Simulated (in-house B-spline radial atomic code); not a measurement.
Ionising Md⁺ with different functionals

Computed with an all-electron radial atomic-structure program (B-spline basis): scalar-relativistic (spin-free X2C) Hamiltonian, Fermi nucleus of rms radius 5.89206 fm, spin-polarised at highest spin, spherical fractional occupations for the functionals, and exact exchange of hybrids averaged over the configuration. The ionisation energy is the difference of two self-consistent energies, [Rn] 5f13 7s1 → [Rn] 5f13, without Breit or QED terms; ε is the level of the shell that loses the electron (its least bound occupied spin orbital). There is no spin-orbit coupling in this Hamiltonian.

```
   method                    rung  ΔSCF (eV)  -ε(7s) (eV)
     PBE0           global hybrid      12.65        10.51
    B3LYP           global hybrid      12.94        10.53
    TPSSh           global hybrid      12.48        10.00
BHandHLYP           global hybrid      12.57        11.05
  r2SCAN0           global hybrid      12.50        10.64
    B97-1           global hybrid      12.42        10.12
    HSE06  range-separated hybrid      12.69        10.22
    wB97X  range-separated hybrid      12.24        12.15
CAM-B3LYP  range-separated hybrid      12.86        11.66
  LC-wPBE  range-separated hybrid      12.45        12.48
```

**Question.** Among the functionals, which spreads more, the ΔSCF values or the orbital energies?

**Answer.** The orbital energies: ΔSCF values span about 0.69 eV and the orbital energies 2.47 eV.

**Question.** How do they compare with the NIST value?

**Answer.** NIST lists 12.4 eV ± 0.4 (semi-empirical, ground level to ground level). Errors run from -0.16 to +0.54 eV; all lie within about twice that uncertainty, so the table can't rank the methods.

Run times: 10 timed runs behind this took 0.58 to 4.8 s of wall time each (median 0.85 s), on one thread (processor not recorded).
